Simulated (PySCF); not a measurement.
Predicted microwave data (PBE0/def2-SVPD in PySCF (dipole) on a GFN2-xTB geometry, gas phase) for one isomer of C4H3F3S:

- Rotational constants: A = 3312, B = 1286, C = 1111 MHz
- Dipole components: |μa| = 1.50 D, |μb| = 0.38 D, |μc| = 0.00 D
- Inertial defect: -90.67 u·Å²
- κ: -0.84

Question: Which structure is it? (One computed conformer of each.)
A. `[F:1][C:2]([F:3])([F:4])[S:5][C:6]1=[CH:7][CH2:8]1` with C2–S5–C6–C7 180°
B. `[F:1][C:2]([F:3])=[C:4]([F:5])[CH2:6][CH:7]=[S:8]` with C2–C4–C6–C7 -110°, C4–C6–C7–S8 133°

Answer: A. It is FC(F)(F)SC1=CC1, an asymmetric top, point group Cs. The candidates at the same level (rigid rotor, commonest isotopes):

```
         SMILES  A (MHz)  B (MHz)  C (MHz)  μa (D)  μb (D)  μc (D)  Δ (u·Å²)  point group           rotor
 FC(F)=C(F)CC=S     3067    854.0    718.5    0.25    0.82    1.22    -53.16           C1  asymmetric top
FC(F)(F)SC1=CC1     3312     1286     1111    1.50    0.38    0.00    -90.67           Cs  asymmetric top
```

`FC(F)=C(F)CC=S` has C 35 % too low. In the right answer the mirror of this Cs structure is the ab plane, so μc vanishes by symmetry. No structure here is proved a minimum.

Cost: of two timed runs behind this (TDDFT PBE0/def2-SVPD; inputs of 11 atoms), the shorter needed 25 s of wall time and the longer 27 s, on one thread of Arm Neoverse V1. The hosts were shared with other jobs, which can slow a run.
